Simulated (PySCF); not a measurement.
**Worked example: dipole moment from atomic charges**

Sb(Cl)2(Me) (CH₃Cl₂Sb), SMILES [CH3][Sb]([Cl])[Cl]. Atoms are numbered in the order given.

```xyz
7

Sb    -0.4754    -0.3287     0.0000
Cl     0.3724     0.9719     1.8322
Cl     0.3724     0.9719    -1.8322
C      1.1964    -1.7353     0.0000
H      1.7964    -1.5505    -0.9012
H      1.7964    -1.5505     0.9012
H      0.8123    -2.7663     0.0000
```

Coordinates come from a B3LYP-D3(BJ)/def2-SVP optimisation. The geometry has at least one imaginary mode, so it is a saddle point at that level. The structure was generated by enumeration; whether it is a known compound was not checked. The def2 effective core potentials stand for the cores of Sb; spin–orbit coupling is left out.

Charges (e) from r2SCAN/def2-TZVP in PySCF:

```
atom  Mulliken  ESP fit
----  --------  -------
Sb1      0.803    0.342
Cl2     -0.353   -0.202
Cl3     -0.353   -0.202
C4      -0.532   -0.150
H5       0.152    0.062
H6       0.152    0.062
H7       0.131    0.087
```

The dipole moment of the full density is 3.30 D.

Task: What dipole moment does each set of point charges give, and which comes closer to that of the density?

Result: 
μ = Σ q r, and 1 e Å = 4.8032 D.
Mulliken: Σ q r = (-0.629, -0.861, 0.000) e Å, |μ| = 5.12 D.
ESP fit: Σ q r = (-0.199, -0.678, 0.000) e Å, |μ| = 3.39 D.
ESP fit comes closer in size. Point charges leave out the atoms' own dipoles (lone pairs, polarised bonds); fits to the potential absorb them, partitions of the density don't.
